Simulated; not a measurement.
The numbers below are computed, except where a source is named.
Problem. Np+, 92 electrons, occupied as [Rn] 5f4 6d1 7s1 (the NIST ground configuration). Code: a radial shooting solver on a logarithmic mesh with Libxc functionals. Model: Dirac Kohn-Sham, LDA (Slater exchange, VWN5 correlation), spin-unpolarised, spherical densities, finite nucleus; open shells fill j = l - 1/2 first; Fermi nuclear charge, rms radius 5.7436 fm.

Spin-orbit splittings of the eigenvalues, e(l+1/2) - e(l-1/2), with zeta = 2 splitting/(2l+1) and mean radii in bohr:

shell  occ.  splitting (eV)  zeta (eV)  <r> j=l-1/2  <r> j=l+1/2
2p        6               ?          ?      0.04496      0.05532
3p        6           932.0      621.3       0.1360       0.1546
3d       10           188.2      75.28       0.1332       0.1387
4p        6           244.6      163.1       0.3127       0.3496
4d       10           44.86      17.95       0.3458       0.3568
4f       14           11.80      3.373       0.3449       0.3503
5p        6           59.03      39.36       0.6785       0.7583
5d       10           8.773      3.509       0.8469       0.8752
5f        4          0.9620     0.2749        1.390        1.436
6p        6           9.642      6.428        1.609        1.854
6d        1          0.6102     0.2441        2.848        2.994
6f        0        0.005978   0.001708        11.16        11.26
7p        0           1.030     0.6868        4.487        5.071

Estimate the 2p splitting.

Solution. 4034 eV (zeta = 2690 eV).

The run behind this needed 0.3 s of wall time on one thread of Arm Neoverse N1. The host was shared with other jobs, which can slow a run.
